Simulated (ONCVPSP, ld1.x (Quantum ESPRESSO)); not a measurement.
# Pseudopotentials across the periodic table

Generated with ld1.x 7.5 (TM, RRKJ, ultrasoft, PAW), atompaw 4.2 or ONCVPSP 4.0.1. The cutoff is in Ry: for ld1.x and atompaw files where the sum of valence levels is converged to 10 mRy in a Bessel basis, for ONCV files where the hardest occupied wave has 1 mHa per electron of residual kinetic energy. The error is the largest all-electron minus pseudo excitation energy over each file’s own four to seven test configurations (ionisations up to +4, promotions, holes and added fractions of an electron), all of which were solved. The labels leave out finer settings (local radius, basis sizes, second energies), which also bear on the numbers. Spin-polarised tests are not counted. The rows are a selection from randomly drawn settings: files with unsolved tests, undetermined cutoffs or missed reference levels are left out.

A true bound ghost makes a file unfit for plane-wave use even where its test errors are small: the radial tests pick states by their node count and pass the ghost by.

```tsv
element	potential	cutoff (Ry)	largest error (meV)	bound ghosts
Fe	TM, LDA (PZ), scalar-relativistic, rc 2.30/2.20/1.90/2.35 (spdf), local d, core correction yes, reference 3d6 4s2 4p0	80	-237	s, p
Ni	ONCV, PBE, scalar-relativistic, rc 1.10/1.55/0.95 (spd), local smoothed, core correction yes, reference 3s2 3p6 3d8 4s1 4p1, qcut 10.6/7.9/18.2, projectors 2/2/2	223	-1.3	none
Sb	ONCV, PBE, scalar-relativistic, rc 2.00/1.80/1.30 (spd), local smoothed, core correction yes, reference 4d10 5s2 5p2, qcut 2.7/3.9/14.1, projectors 3/2/2	106	-16	none
W	ONCV, BLYP, scalar-relativistic, rc 1.75/1.65/2.30 (spd), local smoothed, core correction yes, reference 5s2 5p6 5d4 6s2, qcut 7/8.3/6.5, projectors 2/2/2	46	-141	none
Re	ONCV, PBE, scalar-relativistic, rc 1.50/1.10/1.85/0.90 (spdf), local smoothed, core correction no, reference 4f14 5s2 5p6 5d5 6s2, qcut 6.7/8.1/4.9/20.5, projectors 2/2/2/1	349	-15	s, d, p
Cf	ONCV, PW91, scalar-relativistic, rc 2.05/2.50/2.60 (spd), local smoothed, core correction yes, reference 6s2 6p6 6d1 7s1.5 7p0.5, qcut 5.6/6.8/3.8, projectors 2/3/2	24	-54	none
```

Question: Fill in the row for Ru: ONCV, LDA (Perdew-Wang 92), scalar-relativistic, rc 2.80/2.60/2.30 (spd), local smoothed, core correction yes, reference 4d7 5s1, qcut 2.9/3.4/7, projectors 2/2/2.

Answer: cutoff 33 Ry, largest error -216 meV, bound ghosts: none.

Question: Fill in the row for S: ONCV, PBEsol, scalar-relativistic, rc 0.95/0.90/1.00 (spd), local smoothed, core correction no, reference 2s2 2p6 3s2 3p3, qcut 16.2/15.2/11.4, projectors 2/2/1.

Answer: cutoff 195 Ry, largest error +1097 meV, bound ghosts: none.

Time and hardware: 8 timed runs behind this needed 2.4 to 7.9 s of wall time each (median 4.9 s), on one thread (processor not recorded).
